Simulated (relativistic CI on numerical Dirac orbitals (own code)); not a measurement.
**Db+: q coefficients and field-shift factors**

Calculated at this level of theory: Dirac-Coulomb-Breit CI, KLI orbitals optimised for each configuration, valence Slater integrals scaled by 0.85, P86 correlation energy added to each configuration, derivatives by finite differences, QED left out (own radial code, finite nucleus).

CI space (outside the closed core [Rn] 5f14): 6d²7s², 6d³7s, 6d⁴, 6d²7s7p, 6d7s²7p, 6d³7p, 7s²7p², 7s7p³, 6d²7p², 6d7p³. Double excitations out of closed p, d and f shells are left out; levels of such configurations are missing from the list, as are those of other unlisted configurations, and high levels can miss mixing partners.

With x = (α/α₀)² − 1 an excitation energy changes as ω = ω₀ + qx; K = 2q/ω₀ is the relative enhancement. Terms are leading LS components, so labels can repeat. The field-shift factor is F = δν/δ⟨r²⟩ for the transition from the lowest level.

Lowest level 6d²7s² ³F2.

| Level | ω₀ (cm⁻¹) | q (cm⁻¹) | F (GHz/fm²) |
| --- | --- | --- | --- |
| 6d²7s² ³P0 | 4282.6 | 8757 | -35 |
| 6d²7s² ³F3 | 6153.2 | 2458 | 20.5 |
| 6d²7s² ³P1 | 6951.4 | 15530 | -50.8 |
| 6d²7s² ³P2 | 7054.7 | 13420 | -42.5 |
| 6d³7s ⁵F1 | 9850.0 | 59130 | -307 |
| 6d²7s² ³F4 | 10493.8 | 4585 | 22.1 |
| 6d³7s ⁵F2 | 11470.8 | 59680 | -303 |
| 6d³7s ⁵F3 | 13809.8 | 61370 | -300 |
| 6d²7s² ¹D2 | 14935.7 | 17200 | -30.1 |
| 6d³7s ⁵F4 | 15971.8 | 37850 | -162 |
| 6d³7s ⁵F4 | 16967.9 | 36100 | -140 |
| 6d7s²7p ³F°2 | 16980.8 | -32190 | -11.9 |
| 6d³7s ⁵F5 | 18841.6 | 63220 | -294 |

Correlation outside the listed configurations is missing or only estimated: errors of thousands of cm⁻¹ between configurations and terms are usual at this charge. Rates and lifetimes follow the computed energies and can be off by large factors. The fine structure of a lone outer electron comes out too small, for d and f at times inverted, and misplaced configurations move strength between like terms.

Q: Which transition from the lowest level has the largest |K|?

A: 6d³7s ⁵F1 at 9850.0 cm⁻¹, K = 12.
